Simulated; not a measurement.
All-electron atom: the einsteinium ion Es43+ in [Kr] 4d10 4f10.

All-electron calculation, scalar-relativistic Kohn-Sham, PBE, spin-polarised, spherical densities, finite nucleus; open shells are filled with parallel spins first (spin-orbit coupling, left out, can overturn this in heavy ions); Fermi nuclear charge, rms radius 5.85 fm (estimated from 0.836 A^(1/3) + 0.57 fm). Program: a radial shooting solver on a logarithmic mesh with Libxc functionals.

Energy parts (Ry):
part                        energy
total                  -65449.6369
kinetic                 79939.9727
electron-nucleus      -160967.7534
Hartree                 16519.5356
exchange-correlation     -941.3917

Orbitals (lengths in bohr, moments of r in powers of bohr):
\begin{tabular}{lrrr}
orbital & occ. & eigenvalue (Ry) & <r^2> \\ \hline
1s up & 1 & -10341.80 & 0.0002113 \\
1s down & 1 & -10341.80 & 0.0002113 \\
2s up & 1 & -2091.152 & 0.003123 \\
2s down & 1 & -2091.135 & 0.003123 \\
2p up & 3 & -1713.049 & 0.002914 \\
2p down & 3 & -1713.032 & 0.002914 \\
3s up & 1 & -630.6554 & 0.01994 \\
3s down & 1 & -630.2009 & 0.01992 \\
3p up & 3 & -527.1819 & 0.02200 \\
3p down & 3 & -526.6843 & 0.02198 \\
3d up & 5 & -447.7893 & 0.01840 \\
3d down & 5 & -447.4009 & 0.01837 \\
4s up & 1 & -250.3704 & 0.08668 \\
4s down & 1 & -249.7101 & 0.08680 \\
4p up & 3 & -215.3859 & 0.1010 \\
4p down & 3 & -214.7841 & 0.1012 \\
4d up & 5 & -184.5384 & 0.1054 \\
4d down & 5 & -183.9414 & 0.1057 \\
4f up & 7 & -154.6006 & 0.09283 \\
4f down & 3 & -153.8928 & 0.09322 \\
\end{tabular}

The highest occupied level is 4f down at -2093.8 eV. The electron density at the nucleus is 1.253e+07 e/bohr^3 (large components only). The spin density at the nucleus is -124.5 e/bohr^3 (1s 0.3, 2s -27.7, 3s -256.7, 4s 159.6). Spin moment in Bohr magnetons: 4. The density falls to 0.001 e/bohr^3 at r = 0.93 bohr.

The run behind this took 0.22 s on one thread (processor not recorded).
